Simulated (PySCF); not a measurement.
## Computed NMR parameters against published values

Structure with atom numbers: `[CH3:1][S:2](=[O:3])(=[O:4])[c:5]1[cH:6][cH:7][s:8][cH:9]1`; H(Xn) means a hydrogen on atom n.

Theoretical values (PySCF 2.14): GIAO wB97X-D/pcSseg-2 shieldings, coordinates at the PBE0-D3(BJ)/def2-TZVP level. Gas phase, no relativistic terms, one computed conformer, one averaged value for each set of equivalent atoms.

Reference values: estimated from measurements, as parent shift plus tabulated substituent increment (solution, not stated per compound (mostly CDCl3 or CCl4); Pretsch, Buehlmann, Badertscher, Structure Determination of Organic Compounds, 4th ed. (2009)).
```csv
atoms,quantity,reference,computed,"computed, scaled"
H(C9),δ 1H,8.16,8.26,7.83
H(C7),δ 1H,7.66,7.51,7.14
H(C6),δ 1H,7.44,7.71,7.32
```

Computed shifts are σ(ref) − σ with the named reference compound (TMS for H and C) calculated as an isolated molecule at the same level. The measured values may be among those fitted. Scaled to experiment by linear calibration (H and C: mostly CDCl3 data, vs TMS): 1H: δ = 29.46 − 0.925σ (rms 0.16 ppm, 403 shifts, 0.18 ppm with the 5 outliers that the fit left out). Occasional misses reach two or three times the rms, and more in compound classes unlike the fitted ones.

Task: How far are the unscaled 1H shifts from the references?

Result: Mean signed difference +0.07 ppm, mean absolute 0.17 ppm over 3 comparisons; the largest is +0.27 ppm at H(C6) (hydrogen on an aromatic CH).

Run time: the wB97X-D/pcSseg-2 NMR shielding run behind this (15 atoms in its input) needed 3.2 min on 2 threads of AMD EPYC 7R43, with a peak memory of 2.9 GiB. The host was shared with other jobs, which can slow a run.
